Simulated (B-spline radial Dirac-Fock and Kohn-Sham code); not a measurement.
These are calculated numbers from an atomic code on a B-spline grid; the model is Dirac-Fock energy differences between relaxed states, corrected for Breit and QED terms. Free atoms and ions in their tabulated ground configurations, energies from the vacuum level.

**Question.** Order these levels by binding energy, lowest first.
A. Mg⁷⁺ 2s
B. Ce⁺ 4d3/2
C. Br 3s
D. Cd⁶⁺ 4s
E. Pb⁺ 4f7/2
F. Rf³⁺ 5d3/2

**Answer.** B (126.0 eV), E (152.0 eV), D (219.2 eV), F (227.7 eV), C (268.3 eV), A (284.2 eV).

**Question.** Order these levels by binding energy, lowest first.
A. Bk⁴⁺ 6p1/2
B. Rb⁶⁺ 4p
C. V⁺ 3s
D. Pd 4s
E. Tb⁷⁺ 4f
F. Bk⁺ 5d3/2

**Answer.** A (80.93 eV), C (85.75 eV), B (97.26 eV), D (99.03 eV), E (115.4 eV), F (146.2 eV).

**Question.** Order these levels by binding energy, lowest first.
A. Ir⁶⁺ 3d5/2
B. Hs⁷⁺ 4d3/2
C. Th⁶⁺ 3d5/2
D. Er⁴⁺ 3d3/2
E. Au⁺ 3p3/2
F. No 4s

**Answer.** D (1514.9 eV), B (1540.7 eV), F (2107.0 eV), A (2139.6 eV), E (2765.8 eV), C (3409.3 eV).

**Question.** Order these levels by binding energy, lowest first.
A. Fr 4f5/2
B. Bi⁶⁺ 5s
C. Re⁴⁺ 4p1/2
D. Ca⁵⁺ 2p3/2
E. Ni⁷⁺ 3s
F. U⁷⁺ 5p1/2

**Answer.** B (251.9 eV), A (265.2 eV), E (275.9 eV), F (362.1 eV), D (443.1 eV), C (582.7 eV).
